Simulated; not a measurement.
The polonium ion Po+, configuration [Hg] 6p3.

Calculated with a radial shooting solver on a logarithmic mesh with Libxc functionals: scalar-relativistic Kohn-Sham, BP86, spin-unpolarised, spherical densities, point nucleus.

Energy parts (eV):
part                       energy
total                  -603951.07
kinetic                 687872.93
electron-nucleus      -1511090.36
Hartree                 230285.45
exchange-correlation    -11019.09

Orbitals (lengths in bohr, moments of r in powers of bohr; r(90%) holds 90 % of the orbital's charge):
orbital  occ.  eigenvalue (eV)      <r>  r(90%)       <r^4>      <r^2>
1s          2        -93309.82  0.01553  0.0285   3.127e-07  0.0003351
2s          2        -16847.33  0.06535   0.102  0.00004469   0.005069
2p          6        -14367.70  0.05967  0.0974  0.00003775   0.004358
3s          2        -4095.550   0.1687   0.247    0.001596    0.03255
3p          6        -3389.852   0.1711   0.256    0.001804    0.03395
3d         10        -2693.107   0.1551   0.240    0.001386    0.02814
4s          2        -959.1879   0.3700   0.530     0.03427     0.1544
4p          6        -728.0969   0.3954   0.572     0.04632     0.1775
4d         10        -467.6841   0.4143   0.616     0.06128     0.1979
4f         14        -181.8922   0.4290   0.677     0.09142     0.2190
5s          2        -180.6496   0.8089    1.15      0.7660     0.7324
5p          6        -114.8777   0.9205    1.32       1.338     0.9540
5d         10         -41.8583    1.173    1.75       4.123      1.584
6s          2         -25.1465    2.015    2.91       31.24      4.567
6p          3         -13.1277    2.618    3.85       94.11      7.766
7s          0          -5.1010    5.239    7.61        1431      30.92

The highest occupied level is 6p at -13.128 eV. The density falls to 0.001 e/bohr^3 at r = 4.35 bohr. Summed over all electrons, <r^2> = 62.46 bohr^2, which gives a Langevin (diamagnetic) susceptibility term of -49.5 x 10^-6 cm^3/mol.

Time and hardware: the run behind this took 0.23 s (wall time) on one thread (processor not recorded).
